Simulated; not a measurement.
Born–Oppenheimer molecular dynamics of C2H10BN (14 atoms, charge 0, multiplicity 1). It starts at the highest image of a converged band. Of that band: The profile has 2 maxima (images 2, 4) with wells between them (image 3): this band takes more than one step, which may be the mechanism or a detour left from its start path. Neighbouring images differ by up to 2.2 eV, so the band resolves the path poorly. A vibrational analysis at the climbing image gives one clearly imaginary mode, 1354i cm⁻¹: a first-order saddle point.

Level of theory: RKS r2SCAN-D4/6-31G.

```json
{
  "ensemble": "NVE (velocity Verlet)",
  "time step": "0.5 fs",
  "steps asked": "200",
  "starting velocities drawn for": "100 K",
  "seed": "12128"
}
```

First frame:

```xyz
14
Properties=species:S:1:pos:R:3
B -0.943 -0.391 -0.098
C 0.084 -1.363 1.165
H -0.807 -1.009 -1.118
H -2.032 -0.326 0.399
H 0.194 -0.072 0.774
N -0.150 0.978 -0.057
C 0.761 1.311 -1.159
H 0.021 -1.151 2.240
H 1.093 -1.699 0.900
H -0.593 -2.203 0.974
H -0.654 1.773 0.320
H 1.386 2.174 -0.902
H 0.222 1.526 -2.094
H 1.418 0.454 -1.344
```

(1) What does the run give?

(2) What happens to the structure?

(3) How do temperature and energy run in time?

Answers

(1) All steps were run.

| Quantity | Value |
| --- | --- |
| steps done | 200 |
| time covered | 100 fs |
| mean temperature over the second half | 1406 K |
| spread of the potential energy over the second half | 1.8 meV per atom |
| mean potential energy of the second half above the start | -144.7 meV per atom |

The conserved energy stayed within 0.046 meV per atom of its start (net change 0.024 meV per atom), so the integration is sound. The system heated up, since it started high on the potential surface and ran downhill. A run of 0.1 ps of so small a system gives no equilibrium averages. The orbitals stay closed-shell, which can raise the energy where a bond breaks towards radicals; this wasn't checked here. Limits of this set-up: no polarisation functions.

(2) The step under study would form B1–N6, C2–H5 and break B1–C2, H5–N6. These pairs go: B1–N6 1.58 → 1.37 Å, C2–H5 1.35 → 1.08 Å, B1–C2 1.90 → 6.91 Å, H5–N6 1.38 → 7.44 Å. In the last frame they stand as after the step (other bonds may differ from the relaxed reactants and products). It ends as CH4 + CH6BN. Pairs count as bonded within 1.25 times the sum of covalent radii (0.12 Å more for H–H). Another seed would give other details.

(3) 
```json
{"time (fs)": "0.0", "T (K)": "100", "potential energy less start (eV)": "0.000", "conserved less start (meV/atom)": "0.00"}
{"time (fs)": "3.0", "T (K)": "68", "potential energy less start (eV)": "0.050", "conserved less start (meV/atom)": "0.04"}
{"time (fs)": "6.0", "T (K)": "56", "potential energy less start (eV)": "0.068", "conserved less start (meV/atom)": "0.03"}
{"time (fs)": "9.0", "T (K)": "76", "potential energy less start (eV)": "0.038", "conserved less start (meV/atom)": "0.04"}
{"time (fs)": "12.0", "T (K)": "148", "potential energy less start (eV)": "-0.075", "conserved less start (meV/atom)": "0.02"}
{"time (fs)": "15.0", "T (K)": "209", "potential energy less start (eV)": "-0.169", "conserved less start (meV/atom)": "0.03"}
{"time (fs)": "18.0", "T (K)": "349", "potential energy less start (eV)": "-0.386", "conserved less start (meV/atom)": "0.01"}
{"time (fs)": "21.0", "T (K)": "533", "potential energy less start (eV)": "-0.671", "conserved less start (meV/atom)": "0.03"}
{"time (fs)": "24.0", "T (K)": "788", "potential energy less start (eV)": "-1.068", "conserved less start (meV/atom)": "-0.02"}
{"time (fs)": "27.0", "T (K)": "1007", "potential energy less start (eV)": "-1.406", "conserved less start (meV/atom)": "0.01"}
{"time (fs)": "30.0", "T (K)": "1190", "potential energy less start (eV)": "-1.690", "conserved less start (meV/atom)": "-0.02"}
{"time (fs)": "33.0", "T (K)": "1281", "potential energy less start (eV)": "-1.831", "conserved less start (meV/atom)": "0.01"}
{"time (fs)": "36.0", "T (K)": "1350", "potential energy less start (eV)": "-1.939", "conserved less start (meV/atom)": "0.00"}
{"time (fs)": "39.0", "T (K)": "1398", "potential energy less start (eV)": "-2.013", "conserved less start (meV/atom)": "0.00"}
{"time (fs)": "42.0", "T (K)": "1413", "potential energy less start (eV)": "-2.036", "conserved less start (meV/atom)": "0.02"}
{"time (fs)": "45.0", "T (K)": "1446", "potential energy less start (eV)": "-2.087", "conserved less start (meV/atom)": "-0.01"}
{"time (fs)": "48.0", "T (K)": "1444", "potential energy less start (eV)": "-2.084", "conserved less start (meV/atom)": "0.02"}
{"time (fs)": "51.0", "T (K)": "1438", "potential energy less start (eV)": "-2.076", "conserved less start (meV/atom)": "-0.01"}
{"time (fs)": "54.0", "T (K)": "1386", "potential energy less start (eV)": "-1.994", "conserved less start (meV/atom)": "0.04"}
{"time (fs)": "57.0", "T (K)": "1391", "potential energy less start (eV)": "-2.002", "conserved less start (meV/atom)": "0.01"}
{"time (fs)": "60.0", "T (K)": "1407", "potential energy less start (eV)": "-2.027", "conserved less start (meV/atom)": "0.01"}
{"time (fs)": "63.0", "T (K)": "1412", "potential energy less start (eV)": "-2.035", "conserved less start (meV/atom)": "0.01"}
{"time (fs)": "66.0", "T (K)": "1406", "potential energy less start (eV)": "-2.026", "conserved less start (meV/atom)": "0.01"}
{"time (fs)": "69.0", "T (K)": "1415", "potential energy less start (eV)": "-2.040", "conserved less start (meV/atom)": "0.02"}
{"time (fs)": "72.0", "T (K)": "1435", "potential energy less start (eV)": "-2.071", "conserved less start (meV/atom)": "0.00"}
{"time (fs)": "75.0", "T (K)": "1407", "potential energy less start (eV)": "-2.026", "conserved less start (meV/atom)": "0.02"}
{"time (fs)": "78.0", "T (K)": "1382", "potential energy less start (eV)": "-1.988", "conserved less start (meV/atom)": "0.02"}
{"time (fs)": "81.0", "T (K)": "1381", "potential energy less start (eV)": "-1.986", "conserved less start (meV/atom)": "0.01"}
{"time (fs)": "84.0", "T (K)": "1397", "potential energy less start (eV)": "-2.012", "conserved less start (meV/atom)": "0.00"}
{"time (fs)": "87.0", "T (K)": "1392", "potential energy less start (eV)": "-2.003", "conserved less start (meV/atom)": "0.01"}
{"time (fs)": "90.0", "T (K)": "1401", "potential energy less start (eV)": "-2.018", "conserved less start (meV/atom)": "0.01"}
{"time (fs)": "93.0", "T (K)": "1418", "potential energy less start (eV)": "-2.044", "conserved less start (meV/atom)": "0.01"}
{"time (fs)": "96.0", "T (K)": "1425", "potential energy less start (eV)": "-2.056", "conserved less start (meV/atom)": "0.00"}
{"time (fs)": "99.0", "T (K)": "1413", "potential energy less start (eV)": "-2.036", "conserved less start (meV/atom)": "0.02"}
```

Run time: 13 min on 1 thread of Arm Neoverse V1, on a shared host, peak memory 0.13 GiB.
